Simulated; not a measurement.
`OC(=S)[O][GeH3]` + `FC1O[SiH2]1` → `F[C@H]1O[Si@H]1[GeH3]` + `OC(O)=S`  (formal exchange of groups at a Ge–O bond)

Isolated molecules relaxed with PBE0-D4/def2-TZVP; ΔE leaves out vibrations. CCSD(T)/CBS adds triple-zeta CCSD(T) − MP2 to the extrapolated MP2 energy (def2 sets, frozen cores). DFT in def2-TZVPP. B3LYP here is the variant with VWN-RPA as its local correlation; programs differ in this. For Ge outer-core shells are correlated without core-valence functions, which leaves a few kJ/mol of doubt a bond. Scalar relativity is left out up to krypton. One conformer a species, not always the lowest.

`OC(=S)[O][GeH3]`:

```xyz
9

O     0.532   -1.326    0.299
C     0.163   -0.902   -0.920
S     0.263   -1.837   -2.257
O    -0.274    0.324   -0.893
Ge   -0.357    1.309    0.650
H     0.842   -2.236    0.196
H     1.064    1.451    1.195
H    -0.927    2.622    0.115
H    -1.306    0.594    1.614
```

`FC1O[SiH2]1`:

Z-matrix (Å, degrees):
```
C
O 1 1.418
Si 1 1.819 2 61.0
F 1 1.360 2 112.6 3 113.9
H 1 1.089 2 113.7 3 -121.2
H 3 1.476 1 120.6 2 99.0
H 3 1.478 1 123.6 2 -96.1
```

`F[C@H]1O[Si@H]1[GeH3]`:

```xyz
10

F     2.050    1.229    0.012
C     0.776    1.689    0.156
O     0.008    1.536   -1.015
Si   -0.639    0.534    0.188
Ge   -0.308   -1.793   -0.103
H     0.805    2.709    0.538
H    -1.960    0.978    0.700
H     1.157   -2.054   -0.465
H    -1.226   -2.315   -1.218
H    -0.664   -2.515    1.206
```

`OC(O)=S`:

Cartesian coordinates in Å:
```
O -0.464 0.777 0.512
C 0.283 -0.129 -0.124
O -0.459 -1.139 -0.538
S 1.888 -0.012 -0.358
H 0.131 1.487 0.789
H -1.379 -0.983 -0.282
```

| level | ΔE (kJ/mol) | difference from CCSD(T)/CBS |
| --- | --- | --- |
| PBE-D4 | -6.0 | -17.1 |
| r2SCAN-D4 | 5.1 | -6.0 |
| B3LYP-D4 | 12.2 | 1.1 |
| ωB97X-V | 14.1 | 3.0 |
| B2PLYP | 16.4 | 5.3 |
| PBE | -6.5 | -17.6 |
| r2SCAN | 4.9 | -6.2 |
| PBE0 | -2.8 | -13.9 |
| B3LYP | 11.3 | 0.2 |
| HF/def2-TZVPP | 34.0 | 22.9 |
| SCS-MP2/def2-TZVPP | 24.9 | 13.8 |
| CCSD/def2-TZVPP | 16.2 | 5.1 |
| CCSD(T)/def2-TZVPP | 14.7 | 3.6 |
| HF/def2-QZVPP | 35.7 | 24.6 |
| MP2/def2-QZVPP | 17.6 | 6.5 |
| CCSD/CBS(def2) | 12.6 | 1.5 |
| CCSD(T)/CBS | 11.1 | 0 |

Largest T1 diagnostic among the species: 0.016.

In def2-TZVPP, CCSD(T) changes the Hartree–Fock value by −19.3 kJ/mol (the triples alone add −1.5 kJ/mol) and MP2 changes it by −14.8 kJ/mol. From PBE to PBE0 (25 % exact exchange), in def2-TZVPP and without D4, ΔE moves by +3.7 kJ/mol.

CCSD(T)/CBS has its own doubt, a few kJ/mol and more with outer-core shells, so smaller differences from it don't rank the levels.

Wall times of runs on species here (6 to 10 atoms): PBE-D4/def2-TZVPP single point (4 runs), 1.1 to 2.8 s each; B3LYP-D4/def2-TZVPP single point (4 runs), 1.5 to 6 s each; r2SCAN-D4/def2-TZVPP single point (4 runs), 1.9 to 6 s each; MP2/def2-QZVPP single point (4 runs), 7 to 29 s each; PBE0-D4/def2-TZVP relaxation (4 runs), 9 to 77 s each; CCSD(T)/def2-TZVPP single point (4 runs), 15 s to 4.1 min each. They ran on 2 to 4 threads of Arm Neoverse V1 or Intel Xeon Platinum 8581C (where recorded). Some hosts were shared with other jobs. The program was a development build.
